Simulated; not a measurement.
Exchange energies: the exact (Fock) value of the Kohn-Sham orbitals and density-functional approximations, in hartree. Species: Bh [Rn] 5f14 6d5 7s2; Cn [Rn] 5f14 6d10 7s2. Method: non-relativistic Kohn-Sham, exchange-only LDA, spin-polarised, spherical densities, point nucleus; computed with a radial shooting solver on a logarithmic mesh with Libxc functionals. Every spin shell is full or empty, so the densities are truly spherical. Functionals are evaluated on that one density, not self-consistently.

functional,Bh,Cn
exact,-552.857,-595.045
LDA,-534.48,-575.54
PBE,-551.05,-592.98
revPBE,-551.41,-593.35
PW86,-550.19,-591.97
AM05,-535.30,-576.38
SOGGA,-544.02,-585.58
EV93,-549.66,-591.40
TPSS,-550.13,-591.95
SCAN,-552.71,-594.70
r2SCAN,-551.49,-593.42
TASK,-543.90,-585.45

Time and hardware: of two timed runs behind this, the shorter took 0.34 s of wall time and the longer 0.35 s, on one thread (processor not recorded).
